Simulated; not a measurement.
Ligand exchange: C6H3FZr + MgH(OH) → C6H4OZr + MgHF

Gas-phase species: C6H3FZr `C#[C][Zr]([F])([C]#C)[C]#C`, singlet; MgH(OH), singlet; C6H4OZr `C#[C][Zr]([OH])([C]#C)[C]#C`, singlet; MgHF `[F][MgH]`, singlet. The partners trade F for OH: Zr–F and Mg–OH bonds give way to Zr–OH and Mg–F.

Shapes, held fixed at every level: PBE0-D4/def2-TZVP. Flexible molecules stand in one conformer, not always the lowest. Programs: an electronic-structure code. The zero-point and thermal change to 298 K, harmonic and unscaled (PBE0-D4/def2-TZVP), is -0.5 kJ/mol.

Question: Estimate ΔH(298 K) of this reaction.

Answer: MP2/def2-TZVPP gives ΔH(298 K) = -24.7 kJ/mol; the levels span -31.2 to -18.2. The median of the levels is -19.9. No measured value is set beside it here. For atoms past krypton def2 sets carry core potentials with scalar relativity. Outer-core shells of Mg, Zr are correlated, in sets that cover them unevenly. Sets without diffuse functions underbind ionic bonds of s-block metals.

| level | kind | ΔH(298 K) (kJ/mol) |
| --- | --- | --- |
| SPW92/def2-TZVPP | LDA | -18.3 |
| B3LYP-D4/def2-TZVPP | global hybrid | -19.7 |
| BHLYP-D4/def2-TZVPP | global hybrid | -21.7 |
| PBE0-D4/def2-TZVPP | global hybrid | -20.1 |
| r2SCAN0-D4/def2-TZVPP | global hybrid | -18.2 |
| wB97X-V/def2-TZVPP | range-separated hybrid | -19.7 |
| MP2/def2-SVP | perturbation theory | -31.2 |
| MP2/def2-TZVPP | perturbation theory | -24.7 |

Timing: 36 timed runs behind this (inputs of 3 to 12 atoms) took 0.25 s to 5.3 min of wall time each (median 4.2 s), on 2 to 4 threads of various AMD EPYC and Arm Neoverse processors (where recorded), plus one NVIDIA H100 GPU for 9 of the runs. Some hosts and some GPUs were shared, and the program was a development build.
